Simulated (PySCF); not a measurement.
Someone meant to run DF-MP2/cc-pVDZ run with PySCF on CHOS (SMILES O=C=[SH+]), charge +1, singlet, at a GFN2-xTB geometry.

PySCF was given this input:
```python
from pyscf import gto, scf, mp

mol = gto.M(
    atom='''
O    -0.34180530    0.10102109   -1.68704513
C    -0.13121664    0.04098022   -0.58326032
S     0.27585043   -0.09473859    0.97470948
H    -0.89186473    0.46176743    1.40057134
''',
    basis='cc-pvdz',
    charge=1,
    verbose=3,
)

mf = scf.RHF(mol)
mf = mf.density_fit(auxbasis='def2-universal-jkfit')
mf.kernel()

pt = mp.MP2(mf, frozen=7)
pt.kernel()
print('E(MP2) = %.10f' % pt.e_corr)
```

It wrote (shortened):

```
converged SCF energy = -510.535881463112
E(DFRMP2) = -510.969495559027  E_corr = -0.433614095914914
E(SCS-DFRMP2) = -510.955903379521  E_corr = -0.420021916409073
E(MP2) = -0.4336140959
```

Problem. Find the mistake and give the fix.

Solution. pt.e_corr was printed as the total energy. The run ends without an error and prints the correlation energy, -0.43361 Eh, under the name of the total, which is -510.96950 Eh. Mend: pt.e_tot.
```diff
 pt.kernel()
-print('E(MP2) = %.10f' % pt.e_corr)
+print('E(MP2) = %.10f' % pt.e_tot)
```
